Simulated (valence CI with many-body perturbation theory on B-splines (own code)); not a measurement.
## No71+: fill in the table

Calculated by configuration interaction combined with many-body perturbation theory (CI+MBPT): three valence electrons over a frozen Dirac-Fock core [Ar] 3d10, a basis of 11 s, 11 p, 10 d, 8 f, 5 g, 2 h functions for each j, with the one-electron correlation potential Σ1, the two-electron term Σ2, the three-electron term Σ3, Breit, model QED; selected CI, second order for the rest, scaled by the run's own slope (own B-spline code, finite nucleus).

The last digits are not significant, and no measured levels were compared; by estimate large intervals hold to a few tenths of a per cent, small ones and those within an open d or f shell to about a per cent.

```tsv
Level	E (× 10³ cm⁻¹)
(4s^2 4p1/2) J=1/2	0.00
(4s 4p1/2^2) J=1/2	1449.2
(4s^2 4p3/2) J=3/2	4515.6
(4s 4p1/2 4p3/2) J=3/2 [a]	?
(4s 4p1/2 4p3/2) J=5/2	5892.4
(4s 4p1/2 4p3/2) J=3/2 [b]	6036.3
(4s 4p1/2 4p3/2) J=1/2	6059.1
(4s^2 4d3/2) J=3/2	6676.1
(4p1/2^2 4p3/2) J=3/2	7476.5
(4s^2 4d5/2) J=5/2	?
(4s 4p1/2 4d3/2) J=3/2 [a]	7828.3
(4s 4p1/2 4d3/2) J=5/2	?
(4s 4p1/2 4d3/2) J=1/2	8104.0
(4s 4p1/2 4d3/2) J=3/2 [b]	8138.3
(4s 4p1/2 4d5/2) J=5/2 [a]	?
(4s 4p1/2 4d5/2) J=7/2	?
(4s 4p1/2 4d5/2) J=5/2 [b]	?
(4s 4p1/2 4d5/2) J=3/2	8990.7
(4p1/2^2 4d3/2) J=3/2	9485.6
(4s^2 4f5/2) J=5/2	9708.3
```

Levels are named by their leading jj configuration (3d3/2^4 stands for four electrons in 3d with j = 3/2), which in mixed levels can hold well under half, so a name can repeat and another be missing. Letters in brackets count levels of one name in rising energy.

Question: The levels stand in rising order. What does the calculation give for the missing energies?

Answer: (4s 4p1/2 4p3/2) J=3/2 [a] 5778.4; (4s^2 4d5/2) J=5/2 7530.3; (4s 4p1/2 4d3/2) J=5/2 7938.3; (4s 4p1/2 4d5/2) J=5/2 [a] 8807.8; (4s 4p1/2 4d5/2) J=7/2 8897.3; (4s 4p1/2 4d5/2) J=5/2 [b] 8971.4.

The run behind this took 2 min of wall time on one thread of Arm Neoverse V1. The host was shared with other jobs, which can slow a run.
